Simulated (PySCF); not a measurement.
Checking a proposed structure

A compound C4H12BN gives the data below (simulated from a calculation) and was assigned the structure `[BH3-][NH2+]C1CCC1`.

¹³C{¹H} NMR (computed): δ 176.6 (C), 107.4 (CH2), 27.9 (CH3), 6.6 (CH3).

¹H NMR (400 MHz, computed): δ 4.96 (quint, J = 2.1 Hz, 1H), 4.04 (dq, J = 2.4, 1.6 Hz, 1H), 2.66 (br s, 3H), 2.56 (br, 1H), 1.88 (t, J = 1.8 Hz, 3H), -0.14 (s, 3H).

All values are calculated (PySCF 2.14.0 with density-fitted response routines): spin–spin couplings from B3LYP/pcJ-1 (spin–dipole term only in couplings to heteroatoms), NMR shieldings at PBE0/pcSseg-1/GIAO, PBE0-D3(BJ)/def2-SVP structure. One conformer, one averaged value for each set of equivalent atoms, in vacuum, relativity neglected.

Chemical shifts δ = σref − σ; ¹H, ¹³C vs TMS, all at this level.

**Question.** Compare with the shifts computed for the proposed structure, pairing carbons in order of shift.

**Answer.** Mapped SMILES: `[BH3-:1][NH2+:2][CH:3]1[CH2:4][CH2:5][CH2:6]1`. Each H is labelled by its parent atom.

| atom | computed for proposal | given list | difference |
| --- | --- | --- | --- |
| C3 | 52.6 | 176.6 | -124.0 |
| C4 | 31.4 | 107.4 | -76.0 |
| C6 | 31.4 | 27.9 | +3.5 |
| C5 | 15.8 | 6.6 | +9.2 |

The rms difference is 72.9 ppm and the largest -124.0 ppm at C3 (sp3 CH bonded to N). The proposal also would give 3 carbon signals, not 4. The carbon types in order of shift don't match either: CH, CH2, CH2, CH2 for the proposal against C, CH2, CH3, CH3 in the data. The proposal doesn't fit.

**Question.** Which isomer fits?

**Answer.** SMILES C=C(C)[B@@H-](C)[NH3+].

- δC 176.6: fully substituted alkene carbon.
- δC 107.4: terminal =CH2 carbon; the olefinic region.
- δH 4.96, 4.04: hydrogen on a terminal =CH2 carbon; a vinylic proton, deshielded by the sp2 carbon and the C=C anisotropy.
- δH 2.66: hydrogen on a donor nitrogen of a Lewis adduct; labile proton, position sensitive to the medium.
- The protons at 2.56 and -0.14 share a coupling of 6.2 Hz (vicinal).

Other isomers checked: [BH3-][N@@H+](C)C1CC1 (rms 75.5 ppm); CB(C)N(C)C (rms 76.9 ppm).

This is the structure that produced the data.

The OH or NH signal is concentration- and solvent-dependent in practice; the value given is the gas-phase one. Hydrogens on boron are broadened and split by ¹¹B (spin 3/2, 80 %) and 10B (spin 3). A carbon bonded to boron is broadened by the quadrupolar boron nucleus and is often missing from a measured spectrum. Multiplet labels drop couplings under 1 Hz and merge nearly equal ones. Shifts are as computed. Against solution values, carbons near 30 ppm lie about +2 ppm off and those near 130 ppm about +5 ppm. Of 1211 compounds with measured shifts, 218 miss one by over three times the rms of a fit or turn the order of signals round; such compounds aren't used in these exercises. Couplings to exchangeable protons are dropped.

Wall times with 18 atoms in the input: PBE0/pcSseg-1 NMR shielding (4 runs), 14 to 19 s each; B3LYP/pcJ-1 indirect spin-spin coupling, 48 s. They ran on one thread (processor not recorded). The times give a sense of scale, and aren't a controlled comparison.
